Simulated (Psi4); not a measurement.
Cl2Mg, charge +1, doublet, geometry from GFN2-xTB (such geometries of metal compounds can be far from the true shape) (a state made from the parent by changing its charge; the spin is typed, not shown lowest). Base run: CAM-B3LYP/def2-SVP run with Psi4.

Geometry (Å):
```xyz
3

Mg     0.0000     0.0000     0.0000
Cl     0.0000     0.0000    -2.1711
Cl     0.0000     0.0000     2.1711
```
Charge +1, spin multiplicity 2.
Orbitals are unrestricted.
All else is at Psi4's defaults (density fitting).
Base energy -1119.87774 Eh.

The base run was repeated with changes; each row names its change, and settings that it needs were set with it.

```json
[
 {"change": "base", "ΔE vs base (kcal/mol)": "0.000", "<S^2>": "0.759", "SCF cycles": "8"},
 {"change": "charge = 1; multiplicity = 6", "ΔE vs base (kcal/mol)": "343.3", "<S^2>": "8.754", "SCF cycles": "7"},
 {"change": "charge = 2; multiplicity = 1", "ΔE vs base (kcal/mol)": "…", "<S^2>": "0.000", "SCF cycles": "7"},
 {"change": "charge = 2; multiplicity = 3", "ΔE vs base (kcal/mol)": "417.6", "<S^2>": "2.013", "SCF cycles": "7"},
 {"change": "charge = 3; multiplicity = 2", "ΔE vs base (kcal/mol)": "1023.4", "<S^2>": "0.754", "SCF cycles": "7"},
 {"change": "charge = 0; multiplicity = 1", "ΔE vs base (kcal/mol)": "…", "<S^2>": "0.000", "SCF cycles": "7"},
 {"change": "charge = 1; multiplicity = 4", "ΔE vs base (kcal/mol)": "159.2", "<S^2>": "3.759", "SCF cycles": "7"}
]
```

Problem. Complete the blanks.

Solution. 
- charge = 2; multiplicity = 1, ΔE vs base (kcal/mol): 441.9
- charge = 0; multiplicity = 1, ΔE vs base (kcal/mol): -264.6

The charge = 2 singlet is the closed-shell solution (<S^2> = 0); a broken-symmetry singlet with one hole on each Cl may lie well below it. Open shells are given as the SCF converged; they aren't shown to be the lowest states, and a large step between rows can be another state.

All states are at the same geometry, so the differences are vertical. Another spin state of an ion may lie lower. Anions depend strongly on diffuse functions, and one that lies above the neutral species isn't bound at this level. A row whose <S^2> is well above S(S+1) is a mixture of spin states.
